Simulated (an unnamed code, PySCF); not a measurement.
Stretching the O3–H4 bond in BH3O2 (SMILES OBO) (multiplicity 1 held, fragments rigid). Energies count from the point at 0.965 Å.
Geometry at that point (charge 0, multiplicity 1):
```xyz
6

B     -0.32498    -0.27209    -0.23352
H     -1.10969    -0.98710    -0.77860
O     -0.27462     1.03161    -0.60532
H      0.38596     1.53678    -0.11517
O      0.51653    -0.72311     0.74487
H      0.41334    -1.65727     0.94491
```

Restricted levels (R-, RO-) in cc, def2 and unpolarised 6-31G sets keep to the state of the molecule at rest. Unrestricted levels (U-) break spin symmetry where that is lower. Active spaces are followed from a long bond inwards. Curves can end on different states.

Cores are frozen in the correlated methods. Rows in 6-31G* carry no dispersion term and start afresh at each structure (6-31G* with six Cartesian d functions).

Codes used: unnamed code; PySCF for 6-31G* rows. Values without a source in brackets are computed.

| level | energy at R = 3.089 Å (eV) |
|---|---|
| U-HF/6-31G* | 3.569 |
| U-PBE/cc-pVTZ | 4.983 |
| U-r2SCAN/cc-pVTZ | 4.984 |
| R-wB97X-V/cc-pVTZ | (withheld) |
| R-MP2/cc-pVTZ | 6.044 |
| R-CCSD/cc-pVTZ | 5.977 |
| R-CCSD(T)/cc-pVTZ | 4.790 |
| FIC-MRCISD on CASSCF(4,3)/cc-pVTZ | 5.089 |
| FIC-MRCISD+Q on CASSCF(4,3)/cc-pVTZ | 5.175 |

At this length restricted coupled cluster fails: R-CCSD ends too high and R-CCSD(T) falls below the multireference values, a breakdown of the method on a closed-shell reference and not the true energy of the stretched bond.

Question: Fill in the missing entries.

Answer: 
- R-wB97X-V/cc-pVTZ, energy at R = 3.089 Å (eV): 7.962

Doubts at one or more of the structures used: a spin-contaminated determinant (U-HF/6-31G*, U-PBE/cc-pVTZ, U-r2SCAN/cc-pVTZ); a restricted determinant that unrestricted orbitals would lower (R-wB97X-V/cc-pVTZ, R-MP2/cc-pVTZ, R-CCSD/cc-pVTZ, R-CCSD(T)/cc-pVTZ); other coupled-cluster roots lie near (R-CCSD/cc-pVTZ, R-CCSD(T)/cc-pVTZ); active orbitals that take no part (FIC-MRCISD on CASSCF(4,3)/cc-pVTZ, FIC-MRCISD+Q on CASSCF(4,3)/cc-pVTZ).
